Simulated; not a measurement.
Reactions of F$_{2}$H$_{4}$O$_{2}$Si$_{2}$, SMILES `O[SiH](F)[SiH](O)F`.

Isolated molecules relaxed with PBE0-D4/def2-TZVP; ΔE leaves out vibrations. CBS: MP2 limit from def2 TZ/QZ plus the TZ coupled-cluster correction, frozen cores. This one scheme is used for every species. Functionals use def2-TZVPP. For Ge, Se outer-core shells are correlated without core-valence functions, which leaves a few kJ/mol of doubt a bond. Scalar relativity is left out up to krypton. One conformer a species, not always the lowest.

```json
{"reaction": "`O[Si@H](F)[Si@H](O)F` + CH₄ → `C[Si@H](O)[Si@H](O)F` + H–F", "MP2/CBS(def2) (kJ/mol)": "141", "PBE0-D4 (kJ/mol)": "136", "r2SCAN-D4 (kJ/mol)": "148", "PBE-D4 (kJ/mol)": "136", "CCSD(T)/CBS(def2) (kJ/mol)": "142"}
{"reaction": "`O[Si@H](F)[Si@H](O)F` + `N[SiH](O)F` → `O[Si@@H](F)N[Si@@H](O)F` + `O[SiH2]F`", "MP2/CBS(def2) (kJ/mol)": "-124", "PBE0-D4 (kJ/mol)": "-102", "r2SCAN-D4 (kJ/mol)": "-112", "PBE-D4 (kJ/mol)": "-91", "CCSD(T)/CBS(def2) (kJ/mol)": "-118"}
{"reaction": "`O[Si@H](F)[Si@H](O)F` → `O[SiH](F)F` + `O[SiH]`", "MP2/CBS(def2) (kJ/mol)": "156", "PBE0-D4 (kJ/mol)": "164", "r2SCAN-D4 (kJ/mol)": "165", "PBE-D4 (kJ/mol)": "159", "CCSD(T)/CBS(def2) (kJ/mol)": "145"}
{"reaction": "`O[Si@H](F)[Si@H](O)F` + `C[SeH]` → `C[Se][SiH](O)F` + `O[SiH2]F`", "MP2/CBS(def2) (kJ/mol)": "-112", "PBE0-D4 (kJ/mol)": "-90", "r2SCAN-D4 (kJ/mol)": "-95", "PBE-D4 (kJ/mol)": "-83", "CCSD(T)/CBS(def2) (kJ/mol)": "-100"}
{"reaction": "`O[Si@H](F)[Si@H](O)F` + H₂ → `O[SiH2][SiH](O)F` + H–F", "MP2/CBS(def2) (kJ/mol)": "127", "PBE0-D4 (kJ/mol)": "117", "r2SCAN-D4 (kJ/mol)": "131", "PBE-D4 (kJ/mol)": "120", "CCSD(T)/CBS(def2) (kJ/mol)": "122"}
{"reaction": "`O[Si@H](F)[Si@H](O)F` → `O[SiH](O)[SiH](F)F`", "MP2/CBS(def2) (kJ/mol)": "2", "PBE0-D4 (kJ/mol)": "3", "r2SCAN-D4 (kJ/mol)": "4", "PBE-D4 (kJ/mol)": "5", "CCSD(T)/CBS(def2) (kJ/mol)": "2"}
{"reaction": "`O[Si@H](F)[Si@H](O)F` + `[NH2][GeH3]` → `O[SiH](F)[NH][GeH3]` + `O[SiH2]F`", "MP2/CBS(def2) (kJ/mol)": "-128", "PBE0-D4 (kJ/mol)": "-103", "r2SCAN-D4 (kJ/mol)": "-111", "PBE-D4 (kJ/mol)": "-91", "CCSD(T)/CBS(def2) (kJ/mol)": "-120"}
{"reaction": "`O[Si@H](F)[Si@H](O)F` + `O[SiH](O)O` → `O[SiH](O)O[SiH](O)F` + `O[SiH2]F`", "MP2/CBS(def2) (kJ/mol)": "-179", "PBE0-D4 (kJ/mol)": "-154", "r2SCAN-D4 (kJ/mol)": "-166", "PBE-D4 (kJ/mol)": "-140", "CCSD(T)/CBS(def2) (kJ/mol)": "-173"}
{"reaction": "`O[Si@H](F)[Si@H](O)F` + `F[SiH2][SiH2]Cl` → `O[Si@H](Cl)[Si@@H](O)F` + `F[SiH2][SiH2]F`", "MP2/CBS(def2) (kJ/mol)": "7", "PBE0-D4 (kJ/mol)": "7", "r2SCAN-D4 (kJ/mol)": "7", "PBE-D4 (kJ/mol)": "6", "CCSD(T)/CBS(def2) (kJ/mol)": "8"}
{"reaction": "`O[Si@H](F)[Si@H](O)F` + HCl → `O[Si@H](Cl)[Si@@H](O)F` + H–F", "MP2/CBS(def2) (kJ/mol)": "26", "PBE0-D4 (kJ/mol)": "26", "r2SCAN-D4 (kJ/mol)": "34", "PBE-D4 (kJ/mol)": "26", "CCSD(T)/CBS(def2) (kJ/mol)": "32"}
```

Largest T1 diagnostic: 0.016, for `O[SiH]`.

Wall times of runs on species here (2 to 13 atoms): PBE-D4/def2-TZVPP single point (22 runs), 0.1 to 9.5 s each on 2 to 4 threads, plus one NVIDIA H100 GPU for 2 of the runs; r2SCAN-D4/def2-TZVPP single point (22 runs), 0.2 to 10 s each on 2 to 4 threads, plus one NVIDIA H100 GPU for 2 of the runs; CCSD(T)/def2-TZVPP single point (22 runs), 0.1 s to 6.8 min each on 2 to 4 threads, plus one NVIDIA H100 GPU for 8 of the runs; PBE0-D4/def2-TZVP vibrational analysis (16 runs), 0.15 s to 3.6 min each on 2 to 4 threads, plus one NVIDIA H100 GPU for 2 of the runs. They ran on various AMD EPYC and Arm Neoverse processors (where recorded). Some hosts and some GPUs were shared, so the times are rough. The program was a development build.
